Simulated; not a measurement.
Reactions of C5H5Ga, SMILES `C#[C][Ga]([CH3])[C]#C`.

Computed with an electronic-structure code on PBE0-D4/def2-TZVP structures; ΔE is electronic, products minus reactants. CBS: MP2 limit from def2 TZ/QZ plus the TZ coupled-cluster correction, frozen cores. This one scheme is used for every species, atoms too. DFT in def2-TZVPP. Open shells (•) are unrestricted, without spin–orbit coupling. Spin–orbit coupling would lower the free atoms: a little for C; clearly for Ga. For Ga, Ge outer-core shells are correlated without core-valence functions, so the limit isn't a true one: a few kJ/mol of doubt a bond, and 10 to 20 or more in all where bonds break to atoms. Scalar relativity is left out up to krypton. Each species was taken in one conformer, which may not be the lowest.

| reaction | CCSD(T)/CBS(def2) (kcal/mol) |
| --- | --- |
| `C#[C][Ga]([CH3])[C]#C` + H₂ → `C#[C][GaH][CH3]` + `C#C` | ? |
| `C#[C][Ga]([CH3])[C]#C` + H₂O → `C#CO` + `C#[C][GaH][CH3]` | 36.2 |
| `C#[C][Ga]([CH3])[C]#C` + GeH₄ → `C#[C][GeH3]` + `C#[C][GaH][CH3]` | 7.0 |
| `C#[C][Ga]([CH3])[C]#C` → 5 C• + Ga• + 5 H• | ? |
| `C#[C][Ga]([CH3])[C]#C` + CH₃NH₂ → `C#CNC` + `C#[C][GaH][CH3]` | 22.8 |
| `C#[C][Ga]([CH3])[C]#C` + `C#C` → `C#[C][Ga]([C]#C)[C]#C` + CH₄ | -11.4 |
| `C#[C][Ga]([CH3])[C]#C` + `CC(O)F` → `C#COC(C)F` + `C#[C][GaH][CH3]` | 37.2 |

(1) Fill in the missing values. (Estimate.)

Largest T1 diagnostic: 0.014, for `C#[C][Ga]([C]#C)[C]#C`.

Answers

(1) The calculation gave: `C#[C][Ga]([CH3])[C]#C` + H₂ → `C#[C][GaH][CH3]` + `C#C`: +6.5 kcal/mol; `C#[C][Ga]([CH3])[C]#C` → 5 C• + Ga• + 5 H•: +1104.4 kcal/mol.

Wall times of runs on species here (2 to 11 atoms): PBE0-D4/def2-TZVPP single point (14 runs), 0.05 to 10 s each; PBE0-D4/def2-TZVP relaxation (14 runs), 0.15 to 67 s each; CCSD(T)/def2-TZVPP single point (14 runs), 0.1 s to 5.7 min each; PBE0-D4/def2-TZVP vibrational analysis (13 runs), 0.15 s to 3.9 min each. They ran on 2 to 4 threads of various AMD EPYC, Arm Neoverse and Intel Xeon processors (where recorded). Some hosts were shared, so the times are rough. The program was a development build.
